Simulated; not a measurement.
The gradient vanishes at this geometry of [SiF3Cl2]−.

```xyz
6

Si     0.0959     0.0959     0.0094
F      0.0798     0.0798     1.6321
F      1.7126     0.0701    -0.3573
F      0.0701     1.7126    -0.3573
Cl    -2.0577     0.0993    -0.4634
Cl     0.0993    -2.0577    -0.4634
```
Charge -1, spin multiplicity 1.

Q: Is this stationary point a minimum or a saddle point for PBE-D3(BJ)/def2-TZVPD, restricted? Give the evidence from the Hessian.

A: First-order saddle, 74i cm⁻¹. Modes (cm⁻¹): 74i, 207, 231, 268, 280, 330, 357, 390, 459, 732, 737, 836. The lowest imaginary mode moves mainly F4, F3, Cl6, Cl5. Stepping along it and relaxing lowers the energy by 11.22 kJ/mol: the bonds are kept, in a shape that is trigonal bipyramidal, trans Cl/F (that point against this one: Cl–Si 2.14/2.26 against 2.20 Å; sorted bond angles differing by up to 35°), and the point group is then Cs (minimum). The finite-difference Hessian keeps the D3 coordination weights fixed. Another start of this set ends 9.55 kJ/mol lower than the final point (trigonal bipyramidal, trans Cl/Cl; that end against this one: Cl–Si 2.24 against 2.14/2.26 Å; F–Si 1.62 against 1.63/1.67 Å; sorted bond angles differing by up to 90°; D3h).
